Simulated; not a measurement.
The numbers below are computed, except where a source is named.
All-electron atom: Bk32+ in [Kr] 4d10 4f14 5s2 5p3. Level of theory: scalar-relativistic Kohn-Sham, exchange-only LDA, spin-polarised, spherical densities, point nucleus; open shells are filled with parallel spins first (spin-orbit coupling, left out, can overturn this in heavy ions) (a radial shooting solver on a logarithmic mesh with Libxc functionals).

Normalised radial functions P(r) = r R(r), r in bohr:

```
   r/bohr * 5p up (the largest magnitude, 1.52, reaches the edge; | marks zero)
 0.001287                             *
 0.001663                             *
 0.002165                             *
  0.00282                             |*
 0.003642                             |*
 0.004743                             | *
 0.006127                             | *
 0.007978                             |  *
  0.01031                             |   *
  0.01342                             |     *
  0.01733                             |      *
  0.02257                             |        *
  0.02916                             |        *
  0.03796                             |      *
  0.04904                             |  *
  0.06386                         *   |
  0.08315                   *         |
   0.1074                 *           |
   0.1399                       *     |
   0.1807                             |      *
   0.2352                             |                *
   0.3039                             |            *
   0.3957                       *     |
   0.5111     *                       |
   0.6656  *                          |
   0.8597             *               |
    1.119                        *    |
    1.446                            *|
    1.883                             *
```

5p up: eigenvalue -1075.1 eV, 3 radial nodes at r = 0.0555, 0.158, 0.366 bohr, <r> = 0.610 bohr, 90 % of the charge inside 0.853 bohr.

The calculation behind this took 0.25 s (wall time) on one thread (processor not recorded).
